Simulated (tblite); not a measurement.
Compound: C6H13P.
SMILES with atom numbers: `[CH2:1]1[CH2:2][CH2:3][CH2:4][PH:5][CH2:6][CH2:7]1` (hydrogens: H8, H9 on C1; H10, H11 on C2; H12, H13 on C3; H14, H15 on C4; H16 on P5; H17, H18 on C6; H19, H20 on C7)

Structure used (GFN2-xTB), in Å, numbered top down from 1:
```xyz
20
C6H13P angstrom
C     -0.724   -1.128   -0.653
C      0.263   -1.420    0.484
C      1.633   -0.762    0.328
C      1.556    0.752    0.125
P      0.170    1.525    1.104
C     -1.177    1.350   -0.175
C     -1.754   -0.057   -0.289
H     -1.271   -2.043   -0.894
H     -0.184   -0.829   -1.554
H     -0.175   -1.078    1.427
H      0.415   -2.499    0.571
H      2.209   -0.974    1.232
H      2.167   -1.211   -0.514
H      2.491    1.216    0.448
H      1.410    0.996   -0.931
H      0.492    2.835    0.709
H     -1.975    2.039    0.120
H     -0.789    1.676   -1.145
H     -2.536   -0.045   -1.055
H     -2.227   -0.332    0.657
```

Level: GFN2-xTB in tblite, geometry and Hessian alike; calculated harmonic values, unscaled, isolated species. The method is semi-empirical: single wavenumbers can be off by several per cent or more. Modes of hydrogen on phosphorus can be 10 to 20 % off. One conformer, not necessarily the lowest.

Harmonic wavenumbers (cm⁻¹): 145.5, 182.2, 239.2, 249.5, 298.0, 358.3, 465.6, 472.2, 666.1, 694.2, 736.0, 795.9, 827.2, 846.0, 859.2, 881.4, 950.0, 954.0, 991.1, 1039.2, 1049.1, 1104.3, 1120.3, 1152.0, 1163.7, 1183.4, 1209.5, 1238.7, 1253.2, 1268.6, 1285.7, 1339.8, 1347.1, 1352.3, 1366.7, 1441.1, 1451.5, 1476.7, 1489.2, 1492.0, 1499.0, 2220.5, 2919.9, 2929.3, 2935.7, 2942.0, 2946.6, 2956.5, 2957.2, 2960.9, 2970.5, 2976.2, 2981.8, 2987.7.

A = 2545, B = 2365, C = 1439 MHz; mass 116.075 u (most abundant isotopes); point group C1, symmetry number 1.

Q: Zero-point energy?

A: Half the sum of the wavenumbers: 38810 cm⁻¹ = 110.96 kcal/mol.

Q: What is S at 350 K and 1 bar for an ideal gas of classical rigid rotors and harmonic oscillators?

A: Translation 40.99, rotation 28.49, vibration 19.75: S = 89.2 cal/(mol K).

Q: And Cp and H(350 K) − H(0)?

A: Cp = 37.39 cal/(mol K), of which vibrations give 29.44 (their classical limit is 54 R = 107.3); H(350 K) − H(0) = 7.05 kcal/mol without the zero-point energy, 4.27 from vibrations.

Q: Which modes carry the vibrational entropy at 350 K?

A: 145.5 cm⁻¹: 3.04; 182.2 cm⁻¹: 2.61; 239.2 cm⁻¹: 2.10; 249.5 cm⁻¹: 2.02; 298.0 cm⁻¹: 1.70; 358.3 cm⁻¹: 1.39 cal/(mol K); the other 48 give 6.89 together.

Q: Blend soft modes into free rotors: weight 1/[1 + (100 cm⁻¹/ν̃)⁴] for the oscillator and the rest for a rotor with moment μB/(μ + B), μ = h/(8π²ν), B = 10⁻⁴⁴ kg m². What vibrational entropy results?

A: 19.67 cal/(mol K) in place of 19.75, which changes −T·S at 350 K by +0.03 kcal/mol.

Q: How do the functions run with temperature in this model?

A: 
| T (K) | S (cal/(mol K)) | Cp (cal/(mol K)) | H − H(0) (kcal/mol) | G − H(0) (kcal/mol) | ln q(vib) |
| --- | --- | --- | --- | --- | --- |
| 100 | 61.7 | 13.1 | 0.96 | -5.21 | 0.29 |
| 200 | 73.3 | 21.4 | 2.68 | -11.99 | 1.44 |
| 300 | 83.9 | 31.8 | 5.32 | -19.85 | 2.95 |
| 500 | 105.2 | 52.8 | 13.85 | -38.76 | 6.63 |
| 800 | 135.1 | 74.0 | 33.15 | -74.91 | 12.85 |
| 1000 | 152.6 | 83.2 | 48.92 | -103.71 | 17.03 |

q(vib) and H(0) count from the zero-point level.

Q: What must be added to the electronic energy to get the Gibbs energy at 350 K and 1 bar?

A: ZPE + [H(350 K) − H(0)] − T·S = 110.96 + 7.05 − 31.23 = 86.78 kcal/mol.

Hindered rotation and anharmonicity are outside this model. Other conformers, if any are populated, would add a mixing term that is left out. The structure is chiral; the term R ln 2 for an equal mix with its mirror image is left out.

Timing: the GFN2-xTB harmonic vibrations run behind this (20 atoms in its input) needed 1.1 s on one thread of Arm Neoverse N1. The host was shared with other jobs, which can slow a run.
